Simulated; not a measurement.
Results of a calculation; reference values are marked as such.
Neutral protactinium inside a hard spherical wall (all orbitals vanish at R), configuration held at [Rn] 5f2 6d1 7s2 and not refilled when levels cross. Level of theory: scalar-relativistic Kohn-Sham, PBE, spin-polarised, spherical densities, finite nucleus; open shells are filled with parallel spins first (spin-orbit coupling, left out, can overturn this in heavy ions); Fermi nuclear charge, rms radius 5.6995 fm (a radial shooting solver on a logarithmic mesh with Libxc functionals). Eigenvalues in eV for spin up, with the zero of energy where the potential of the charges vanishes at infinity; a dash marks a level that is unbound or too diffuse for the functional's potential to be trusted. A positive occupied level is held by the wall or, in an anion where self-interaction has pushed it up, behind a barrier. The pressure on the wall is -dE/dV.

| R (bohr) | E (hartree) | kinetic (hartree) | e(6p) | e(7s) | e(5f) | e(6d) | e(7p, empty) | e(7d, empty) | pressure (GPa) |
|---|---|---|---|---|---|---|---|---|---|
| free | -27190.6171 | 31795.253 | -22.868 | -4.380 | -2.806 | -2.689 | -1.271 | - | 0 |
| 15 | -27190.6170 | 31795.254 | -22.865 | -4.378 | -2.803 | -2.686 | -1.255 | 1.052 | 0.000203 |
| 10 | -27190.6141 | 31795.281 | -22.697 | -4.247 | -2.636 | -2.540 | -0.882 | 3.053 | 0.0679 |
| 5 | -27190.2070 | 31797.195 | -18.156 | 2.460 | 2.234 | 2.436 | 10.576 | 25.392 | 41.7 |
| 3 | -27184.9815 | 31818.136 | 1.552 | 54.116 | 23.512 | 31.029 | 79.209 | 116.61 | 2370 |
| 2.5 | -27177.2738 | 31845.791 | 23.179 | 111.90 | 42.424 | 62.327 | 148.15 | 198.55 | 9190 |
| 1.5 | -27068.3640 | 32189.470 | 273.02 | 643.43 | 190.95 | 369.47 | 736.28 | 834.74 | 347000 |

Timing: 7 timed runs behind this took 0.31 to 0.36 s of wall time each (median 0.32 s), on one thread (processor not recorded).
